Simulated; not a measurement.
Values are calculated unless marked as measured or tabulated.
All-electron atom: neutral californium in [Rn] 5f(up 5, down 5) 7s(up 1, down 1) (spins set by hand, not the high-spin state).

Level of theory: scalar-relativistic Kohn-Sham, SCAN, spin-polarised, spherical densities, finite nucleus; meta-GGA in the generalised Kohn-Sham scheme; Fermi nuclear charge, rms radius 5.84 fm (estimated from 0.836 A^(1/3) + 0.57 fm) (a radial shooting solver on a logarithmic mesh with Libxc functionals).

Energy parts (eV):
part                       energy
total                  -895739.61
kinetic                1082854.08
electron-nucleus      -2294596.20
Hartree                 330461.01
exchange-correlation    -14458.50

Orbitals (lengths in bohr, moments of r in powers of bohr):
orbital  occ.  eigenvalue (eV)       <r^4>   <1/r>      <r^2>
1s          2        -135626.8   1.390e-07   138.0  0.0002179
2s          2        -26032.77  0.00001839   32.61   0.003225
2p          6        -21113.79  0.00001795   26.21   0.002991
3s          2        -6721.007   0.0006458   11.95    0.02066
3p          6        -5370.902   0.0008122   10.17    0.02277
3d         10        -4307.276   0.0006349   9.351    0.01910
4s          2        -1782.610     0.01262   5.227    0.09406
4p          6        -1341.447     0.01809   4.526     0.1116
4d         10        -934.4945     0.02239   4.082     0.1211
4f         14        -519.0722     0.02341   3.740     0.1159
5s          2        -406.1916      0.2107   2.399     0.3889
5p          6        -266.1988      0.3519   2.053     0.4979
5d         10        -128.2029      0.6877   1.724     0.6761
6s          2         -56.0465       5.392   1.008      1.925
6p          6         -24.5344       15.43  0.7709      3.154
7s          2          -4.1342       490.5  0.3193      17.54
5f         10          -4.1005       8.874   1.133      1.826

The highest occupied level is 5f at -4.100 eV. The density falls to 0.001 e/bohr^3 at r = 5.09 bohr. Summed over all electrons, <r^2> = 90.73 bohr^2, which gives a Langevin (diamagnetic) susceptibility term of -71.9 x 10^-6 cm^3/mol.

The run behind this took 6.8 s (wall time) on one thread (processor not recorded).
